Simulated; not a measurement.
Results of a calculation; reference values are marked as such.
Au+, 78 electrons, occupied as [Xe] 4f14 5d10 (the NIST ground configuration). Code: a radial shooting solver on a logarithmic mesh with Libxc functionals. Model: Dirac Kohn-Sham, SOGGA, spin-unpolarised, spherical densities, finite nucleus; Fermi nuclear charge, rms radius 5.4371 fm.

Unscreened Slater integrals over Kohn-Sham orbitals (cm^-1). Large and small components are both included. Empty in this configuration: 6s1/2.

integral          value
F0(5d5/2,5d5/2)  124500
F2(5d5/2,5d5/2)   63215
F4(5d5/2,5d5/2)   41400
F0(5d5/2,5d3/2)  127170
F2(5d5/2,5d3/2)   64616
G2(5d5/2,5d3/2)   64520
G4(5d5/2,5d3/2)   42312
F0(5d5/2,5p3/2)  144590
F2(5d5/2,5p3/2)   70005
G1(5d5/2,5p3/2)   84011
G3(5d5/2,5p3/2)   51678
F0(5d5/2,5p1/2)  148490
G3(5d5/2,5p1/2)   46842
F0(5d5/2,6s1/2)   88536
G2(5d5/2,6s1/2)   23018
F0(5d3/2,5d3/2)  130020
F2(5d3/2,5d3/2)   66257
F0(5d3/2,5p3/2)  148820
F2(5d3/2,5p3/2)   73465
G1(5d3/2,5p3/2)   89865
G3(5d3/2,5p3/2)   55313
F0(5d3/2,5p1/2)  153140
G1(5d3/2,5p1/2)   82530
F0(5d3/2,6s1/2)   89341
G2(5d3/2,6s1/2)   21090
F0(5p3/2,5p3/2)  178860
F2(5p3/2,5p3/2)   96099
F0(5p3/2,5p1/2)  186910
G2(5p3/2,5p1/2)   97717
F0(5p3/2,6s1/2)   93816
G1(5p3/2,6s1/2)  7246.7
F0(5p1/2,5p1/2)  196560
F0(5p1/2,6s1/2)   94704
G1(5p1/2,6s1/2)  5471.1
F0(6s1/2,6s1/2)   75203

Run time: the run behind this took 0.24 s of wall time on one thread (processor not recorded).
